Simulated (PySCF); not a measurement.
The aim was a calculation of C5H7O2, doublet (typed; the unrestricted solution is spin-contaminated), geometry from GFN2-xTB with MP2/STO-3G in PySCF.

The PySCF input:
```python
from pyscf import gto, scf, mp

mol = gto.Mole()
mol.atom = '''
C     2.11195230   -0.19220999   -0.82161277
C     1.28119400    0.65807438    0.15110985
O     1.80542757    1.47204699    0.89106210
C    -0.07655084    0.38190941    0.01108749
C    -1.14627151   -0.36861064    0.01829387
C    -2.49271156    0.18424664   -0.36611982
O    -1.11681300   -1.69078770    0.38266602
H     3.15119605   -0.15348813   -0.50757084
H     2.01385765    0.23244421   -1.81839747
H    -3.18779314    0.08752871    0.46837660
H    -2.88771804   -0.36850187   -1.21952108
H    -2.40922365    1.23280725   -0.63296863
H    -2.01547985   -2.04166028    0.40161198
'''
mol.basis = 'sto-3g'
mol.spin = 1
mol.verbose = 4
mol.build()

mf = scf.UHF(mol)
mf.kernel()

pt = mp.MP2(mf)
pt.kernel()
print('E(MP2) = %.10f' % pt.e_tot)
mf.analyze()
```

The log (banner, timings and long lists left out):

```
Traceback (most recent call last):
  File "input.py", line 22, in <module>
  File "site-packages/pyscf/gto/mole.py", line 2604, in build
  File "site-packages/pyscf/gto/mole.py", line 2392, in nelec
RuntimeError: Electron number 52 and spin 1 are not consistent
Note mol.spin = 2S = Nalpha - Nbeta, not 2S+1
```

Problem. Why isn't this the intended calculation, and what should change?

Solution. The line of atom 9 (H) was lost. The program stops before any SCF cycle: `RuntimeError: Electron number 52 and spin 1 are not consistent`. Mend: put the missing hydrogen line back.
```diff
+    H     1.76057030   -1.21966291   -0.83790715
```
The mended run converges to -338.96946 Eh.
